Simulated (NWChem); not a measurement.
|  | SMILES | formula | geometry optimised at |
|---|---|---|---|
| A | F[Se][GeH3] | GeH3SeF | PBE0/def2-SVP |
| B | [F][Zn][GeH3] | ZnGeH3F | PBE0/def2-SVP |
| C | [F][Cd][GeH3] | CdGeH3F | PBE0/def2-SVP |
| D | [CH3][Cd][SH] | CH4CdS | PBE0/def2-SVP |

**Question.** Rank by static isotropic polarisability, lowest first, as NWChem gives it at B3LYP/def2-SVPD; def2 core potentials past Kr. Flexible species stand in one conformer each, which need not be the lowest.

**Answer.** B (59.6 bohr³), A (63.0 bohr³), C (67.2 bohr³), D (71.3 bohr³)
